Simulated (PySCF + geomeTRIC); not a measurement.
A geometry relaxed with B3LYP-D3(BJ)/def2-TZVP (PySCF + geomeTRIC), charge 0, multiplicity 1:

```xyz
7

C     -0.9646    -0.1301    -0.0575
C      1.6805     0.3035     0.0860
H     -1.9204     0.3497    -0.2614
N      2.6536    -0.2761     0.3181
S      0.2852     1.1868    -0.2589
H     -0.9509    -0.5100     0.9602
H     -0.7905    -0.9277    -0.7743
```

Q: Write the SMILES of this molecule.

A: `CSC#N`
